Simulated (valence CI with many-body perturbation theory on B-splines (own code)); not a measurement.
At XXXVII: what each term of the Hamiltonian does

Calculated by configuration interaction combined with many-body perturbation theory (CI+MBPT): three valence electrons over a frozen Dirac-Fock core [Kr] 4d10, radial functions for each j: 8 s, 8 p, 9 d, 9 f, 6 g, 3 h, 2 i, with the one-electron correlation potential Σ1 (screened to all orders), the two-electron term Σ2, the three-electron term Σ3, Breit, model QED; selected single and double excitations, second order for the rest (own B-spline code, finite nucleus).

No measured spectrum was set against this ion. As an estimate, large intervals hold to a few tenths of a per cent, small ones and those within an open d or f shell to about a per cent. Core correlation moves these levels by up to 7500 cm⁻¹, and in measured spectra 5 to 20 % of such shifts remained as error; rates that hang on mixing are uncertain with them. The list stops below the first excitations out of the core. Only levels of the ground parity were solved; by the run's estimate the other parity begins above the list, which can be wrong where configurations are misplaced.

Each rung adds one term. CI alone is the Dirac-Coulomb CI over the frozen core; QED comes last and gives the full result, which names the levels. Energies are above (4f5/2^3) J=9/2 on the same rung, in eV.

Levels are named by their leading jj configuration (3d3/2^4 stands for four electrons in 3d with j = 3/2), which in mixed levels can hold well under half, so a name can repeat and another be missing. Letters in brackets count levels of one name in rising energy.

```tsv
Level	CI alone
(4f5/2^3) J=3/2	6.249
(4f5/2^2 4f7/2) J=11/2 [a]	7.434
(4f5/2^3) J=5/2	9.786
(4f5/2^2 4f7/2) J=9/2 [a]	11.119
(4f5/2^2 4f7/2) J=13/2	12.177
(4f5/2^2 4f7/2) J=5/2 [a]	13.202
(4f5/2^2 4f7/2) J=3/2 [a]	13.197
(4f5/2^2 4f7/2) J=7/2 [a]	13.526
(4f5/2^2 4f7/2) J=15/2	15.485
(4f5/2^2 4f7/2) J=7/2 [b]	15.911
(4f5/2^2 4f7/2) J=11/2 [b]	18.326
(4f5/2^2 4f7/2) J=1/2	18.250
(4f5/2^2 4f7/2) J=3/2 [b]	18.469
(4f5/2^2 4f7/2) J=5/2 [b]	18.717
(4f5/2 4f7/2^2) J=13/2 [a]	18.716
(4f5/2^2 4f7/2) J=9/2 [b]	18.985
```

Problem. What do these energies become with core correlation, Breit and QED?

Solution. (4f5/2^3) J=3/2 6.026 (-0.2229); (4f5/2^2 4f7/2) J=11/2 [a] 7.381 (-0.0530); (4f5/2^3) J=5/2 9.496 (-0.2901); (4f5/2^2 4f7/2) J=9/2 [a] 10.935 (-0.1843); (4f5/2^2 4f7/2) J=13/2 11.887 (-0.2899); (4f5/2^2 4f7/2) J=5/2 [a] 12.924 (-0.2779); (4f5/2^2 4f7/2) J=3/2 [a] 13.094 (-0.1030); (4f5/2^2 4f7/2) J=7/2 [a] 13.252 (-0.2736); (4f5/2^2 4f7/2) J=15/2 14.931 (-0.5534); (4f5/2^2 4f7/2) J=7/2 [b] 15.549 (-0.3623); (4f5/2^2 4f7/2) J=11/2 [b] 17.776 (-0.5493); (4f5/2^2 4f7/2) J=1/2 17.867 (-0.3828); (4f5/2^2 4f7/2) J=3/2 [b] 17.969 (-0.5000); (4f5/2^2 4f7/2) J=5/2 [b] 18.248 (-0.4692); (4f5/2 4f7/2^2) J=13/2 [a] 18.402 (-0.3143); (4f5/2^2 4f7/2) J=9/2 [b] 18.489 (-0.4955).

Problem. How does the ionisation energy move along the ladder, and which term matters most?

Solution. CI alone 1490.9, + Σ1 1494.7, + Σ2 1501.6, + Σ3 1501.7, + Breit 1501.3, + QED 1501.5 eV. The largest step is Σ2, 6.9 eV. NIST lists 1510 ± 70 eV (theoretical).

Run time: a run of the calculation behind this took 1.8 min (wall time) on one thread of Arm Neoverse V1. The host was shared, so the time is rough.
